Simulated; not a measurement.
**Worked example: hopping rate and mobility from the reorganisation energy**

(2-cyanopyrimidin-4-yl)boronic acid (C₅H₄BN₃O₂), SMILES N#Cc1nccc(B(O)O)n1.

Coordinates come from a PBE-D3(BJ)/def2-SVP optimisation. Other conformers were not sampled.

Four-point relaxation energies from PBE-D3(BJ)/def2-SVP, gas phase: hole: ion 561 meV, neutral 697 meV; electron: ion 202 meV, neutral 199 meV. Assume, for the exercise, a transfer integral of 50 meV, an outer reorganisation energy of 100 meV, equal site energies, a hop of 3.5 Å along one direction and 298.15 K (kT = 25.69 meV).

Task: Find the Marcus rate and the mobility for each carrier.

Result: 
k = (2π/ħ) t² (4π λ kT)^(−1/2) exp(−λ/4kT), ħ = 6.582×10⁻¹³ meV s; for a chain D = k a² and μ = e D/kT.
Hole: λ = 561 + 697 + 100 = 1358 meV, barrier λ/4 = 340 meV, k = 6.6e7 s⁻¹, μ = 3.1e-6 cm²/(V s).
Electron: λ = 202 + 199 + 100 = 501 meV, barrier λ/4 = 125 meV, k = 4.5e11 s⁻¹, μ = 0.022 cm²/(V s).
The rate is non-adiabatic hopping, which holds while t is well under λ. Disorder and quantum modes are left out.
